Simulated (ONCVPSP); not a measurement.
## Es: one change to an ONCV potential, before and after

```
Element                 : Es
Generator               : ONCVPSP 4.0.1
Type                    : optimised norm-conserving Vanderbilt (ONCV)
Functional              : revPBE
Relativity              : scalar-relativistic
Frozen core             : [Xe] 4f14 5d10
Valence charge          : 21
Reference configuration : 5f11 6s2 6p6 7s2
Partial waves           : 6s+7s: rc 2.00 bohr, ncon 3, nbas 8, qcut 4.7 1/bohr, 2 projectors; 6p: rc 2.30 bohr, ncon 4, nbas 8, qcut 6.3 1/bohr, 1 projector; d scattering state at 0.3 Ha: rc 1.75 bohr, ncon 3, nbas 7, qcut 5.8 1/bohr, 2 projectors, debl 2.4 Ha; 5f: rc 1.05 bohr, ncon 4, nbas 7, qcut 9.7 1/bohr, 1 projector
Local potential         : polynomial inside 1.05 bohr (lpopt 5, dvloc0 0 Ha)
Core correction         : Teter function, fcfact 5, rcfact 1.8
```

In the d channel the program set the typed energies aside and used 0.050, 2.450 Ha.

All-electron outer shells of the reference configuration (revPBE, scalar-relativistic, ld1.x):

| shell | level (eV) | outermost node (bohr) | outermost maximum (bohr) |
| --- | --- | --- | --- |
| 6s | -58.14 | 0.67 | 1.17 |
| 6p | -24.50 | 0.77 | 1.43 |
| 5f | -4.50 | 0.38 | 0.84 |
| 7s | -3.93 | 1.53 | 3.25 |

Change: core correction Teter function, fcfact 5, rcfact 0.96.

Cutoffs: the cutoffs (Ha) at which the residual kinetic energy of the hardest occupied pseudo-wave falls to 1 and 0.1 mHa per electron; they do not see the model core or the augmentation charge, which bear on the density cutoff. Errors are all-electron minus pseudo energies relative to the spin-unpolarised reference configuration.

How do hardness, ghosts and transferability respond?

The potential gets neither clearly harder nor softer (175 Ha and 200 Ha → 175 Ha and 200 Ha); both files keep a bound ghost (p, s); of the 3 tests that both files solve, the error grows in 0 and shrinks in 3 by more than 15 % and 0.3 meV (median size 37.3 → 12.2 meV). A model core, the more so a compact one, raises the density cutoff, which this test does not measure.

```tsv
quantity	base	changed
cutoff, loose	175 Ha	175 Ha
cutoff, tight	200 Ha	200 Ha
bound ghosts	s, p	s, p
GHOST(+) flags under 300 eV	d at 92.0 eV	d at 92.0 eV
tests with a reliable result	3 of 4	3 of 4
error for 5f11 6s2 6p6 7s1, meV [ΔE 6.56 eV]	-7.5	-4.6
error for 5f11 6s2 6p6 7s0, meV [ΔE 18.89 eV]	-37	-12
error for 5f10 6s2 6p6 7s0, meV [ΔE 45.17 eV]	-65	+27
s: phases at 2.03 bohr within 0.05 rad from the reference energy up to (Ha; the scan ends near 5)	4.6	4.6
p: phases at 2.33 bohr within 0.05 rad from the reference energy up to (Ha; the scan ends near 5)	0.8	0.8
d: phases at 1.78 bohr within 0.05 rad from the reference energy up to (Ha; the scan ends near 5)	3.4	3.4
f: phases at 1.06 bohr within 0.05 rad from the reference energy up to (Ha; the scan ends near 5)	to the end of the scan	to the end of the scan
rms error of d²Exc/dni dnj with the model core, mHa	4.22	2.94
```

 A true bound ghost makes a file unfit for plane-wave use even where its test errors are small: the radial tests pick states by their node count and pass the ghost by.

Timing: two timed runs behind this needed 6.7 s of wall time each, on one thread (processor not recorded).
